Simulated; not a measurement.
Values are calculated unless marked as measured or tabulated.
Question: Excited configurations of Po IV: one electron is placed in a higher orbital outside [Hg]. The ground configuration is [Hg] 6p1. Level of theory: Dirac Kohn-Sham, BLYP, spin-unpolarised, spherical densities, finite nucleus; open shells are shared between the two j in proportion to 2j + 1; Fermi nuclear charge, rms radius 5.5628 fm (a radial shooting solver on a logarithmic mesh with Libxc functionals). Excitation = E - E(ground); binding = E(ion) - E, where the ion is the core of charge +4; n* = 4/sqrt(2 binding) in atomic units, and the quantum defect is n - n*. Eigenvalue and <r> are those of j = l + 1/2.

outer orbital  excitation (eV)  binding (eV)     n*  quantum defect  eigenvalue (eV)  <r> (bohr)
6d                      13.991        20.985  3.221           2.779          -17.585       3.382
6f                      24.174        10.801  4.489           1.511           -9.230       6.126
7s                      13.880        21.096  3.212           3.788          -18.518       4.003
7f                      27.500         7.476  5.396           1.604           -6.473       9.587

Estimate the row for 7d.

Answer: excitation (eV) 22.779; binding (eV) 12.197; n* 4.225; quantum defect 2.775; eigenvalue (eV) -10.624; <r> (bohr) 6.240. The Delta-SCF ionisation energy is 34.976 eV (NIST Atomic Spectra Database: 36 eV, theoretical). Self-interaction in the functional shifts the binding energies and quantum defects, so they are the method's values and not measured ones. Spin polarisation and multiplet splitting are left out, so open shells lie too high by an amount that depends on their filling. Sharing an open shell by 2j + 1 raises it above the true ground level by a part of the spin-orbit splitting, which enters the differences from NIST.

Beside tabulated values, note that spin-unpolarised runs miss the spin-polarisation part of the exchange energy of open shells.

Timing: 7 timed runs behind this took 0.21 to 0.34 s of wall time each (median 0.24 s), on one thread (processor not recorded).
